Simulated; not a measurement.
No29+, 73 electrons, occupied as [Xe] 4f14 5d5 (the NIST ground configuration).

Calculated with a radial shooting solver on a logarithmic mesh with Libxc functionals: Dirac Kohn-Sham, PBE, spin-unpolarised, spherical densities, point nucleus; open shells are shared between the two j in proportion to 2j + 1.

Energy parts (eV):
| part | energy |
|---|---|
| total | -992289.29 |
| kinetic | 1311279.49 |
| electron-nucleus | -2589439.15 |
| Hartree | 300823.05 |
| exchange-correlation | -14952.67 |

Orbitals (lengths in bohr, moments of r in powers of bohr; r(max) is where P^2 peaks):
| orbital | occ. | eigenvalue (eV) | <r^4> | <r> | r(max) | small-component weight |
|---|---|---|---|---|---|---|
| 1s1/2 | 2 | -150832.7 | 1.095e-07 | 0.01157 | 0.006594 | 1.64e-01 |
| 2s1/2 | 2 | -30010.04 | 0.00001404 | 0.04770 | 0.04101 | 3.95e-02 |
| 2p1/2 | 2 | -29033.99 | 7.767e-06 | 0.03802 | 0.02829 | 3.96e-02 |
| 2p3/2 | 4 | -22533.95 | 0.00001798 | 0.04974 | 0.03864 | 3.18e-02 |
| 3s1/2 | 2 | -8419.975 | 0.0004986 | 0.1250 | 0.1167 | 1.37e-02 |
| 3p1/2 | 2 | -7981.939 | 0.0004152 | 0.1167 | 0.1073 | 1.37e-02 |
| 3p3/2 | 4 | -6441.186 | 0.0007612 | 0.1376 | 0.1276 | 1.14e-02 |
| 3d3/2 | 4 | -5787.869 | 0.0004681 | 0.1179 | 0.09725 | 1.13e-02 |
| 3d5/2 | 6 | -5497.227 | 0.0005515 | 0.1238 | 0.1024 | 1.08e-02 |
| 4s1/2 | 2 | -2847.454 | 0.009481 | 0.2684 | 0.2580 | 5.24e-03 |
| 4p1/2 | 2 | -2645.240 | 0.009395 | 0.2651 | 0.2532 | 5.13e-03 |
| 4p3/2 | 4 | -2218.082 | 0.01587 | 0.3038 | 0.2909 | 4.25e-03 |
| 4d3/2 | 4 | -1909.631 | 0.01548 | 0.2963 | 0.2769 | 4.04e-03 |
| 4d5/2 | 6 | -1834.292 | 0.01768 | 0.3070 | 0.2871 | 3.84e-03 |
| 4f5/2 | 6 | -1429.663 | 0.01529 | 0.2870 | 0.2376 | 3.51e-03 |
| 4f7/2 | 8 | -1408.138 | 0.01625 | 0.2920 | 0.2419 | 3.43e-03 |
| 5s1/2 | 2 | -1229.371 | 0.1275 | 0.5235 | 0.5137 | 2.02e-03 |
| 5p1/2 | 2 | -1141.946 | 0.1398 | 0.5334 | 0.5212 | 1.93e-03 |
| 5p3/2 | 4 | -1012.639 | 0.2150 | 0.5958 | 0.5863 | 1.66e-03 |
| 5d3/2 | 2 | -881.5712 | 0.2592 | 0.6193 | 0.6042 | 1.50e-03 |
| 5d5/2 | 3 | -859.4145 | 0.2867 | 0.6357 | 0.6215 | 1.45e-03 |
| 6s1/2 | 0 | -680.3928 | 1.072 | 0.9006 | 0.9186 | 9.74e-04 |
| 6p1/2 | 0 | -639.9849 | 1.212 | 0.9265 | 0.9458 | 9.32e-04 |
| 6p3/2 | 0 | -586.9443 | 1.693 | 1.009 | 1.038 | 8.35e-04 |

The highest occupied level is 5d5/2 at -859.41 eV. Summed over all electrons, <r^2> = 8.566 bohr^2, which gives a Langevin (diamagnetic) susceptibility term of -6.78 x 10^-6 cm^3/mol. For comparison, the ionisation energy in NIST's Atomic Spectra Database is 875 eV (theoretical). In exact Kohn-Sham theory the highest level is minus the ionisation energy, but local and semilocal functionals leave it too shallow, through self-interaction and a potential that decays too fast; potentials with the right tail come closer.

Beside tabulated values, note that spin-unpolarised runs miss the spin-polarisation part of the exchange energy of open shells.

Timing: the calculation behind this needed 0.19 s of wall time on one thread (processor not recorded).
